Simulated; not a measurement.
Series GeMeX3: r2SCAN-D4/def2-TZVP single points on relaxed structures, gas phase. Core potentials for I, no spin–orbit coupling. Binding counts from free atoms in the multiplicity of their measured ground term, without zero-point energy. The structures are stationary points that may keep the symmetry of their start. Remarks come from the PBE and PBE0 runs and from stability tests at other levels; not every state was tested. HOMO above LUMO (over both spins), or a gap under 0.08 eV within one spin, warns that the state may not be the lowest or that an electron is smeared out.

```
                 species  atoms    state            geometry  HOMO (eV)  LUMO (eV)  gap (eV)  vertical triplet (eV)  binding per atom (eV)  point group (within 0.1 Å)                                  remarks
        GeMeI3 (CH3GeI3)      8  singlet     PBE-D4/def2-SVP      -6.74      -3.32      3.42                   3.24                   3.05                         C3v                                        –
  GeMe(OMe)3 (C4H12GeO3)     20  singlet     PBE-D4/def2-SVP      -6.47      -0.06      6.41                   6.19                   3.95                          C1  gap within one spin near zero (triplet)
GeMe(OiPr)3 (C10H24GeO3)     38  singlet  r2SCAN-D4/def2-SVP      -6.37       0.21      6.58                   6.40                   4.13                          C1  gap within one spin near zero (triplet)
```

The gap (eV) runs from 3.42 (GeMeI3) to 6.58 (GeMe(OiPr)3). The vertical triplet (eV) runs from 3.24 (GeMeI3) to 6.40 (GeMe(OiPr)3).

Timing: 12 of the runs behind this (inputs of 8 to 38 atoms) took 3.7 to 89 s of wall time each (median 20 s), on 2 to 4 threads of AMD EPYC or AMD EPYC 7R13, plus one NVIDIA H100 GPU for 8 of the runs. The hosts and some GPUs were shared with other jobs. The program was a development build.
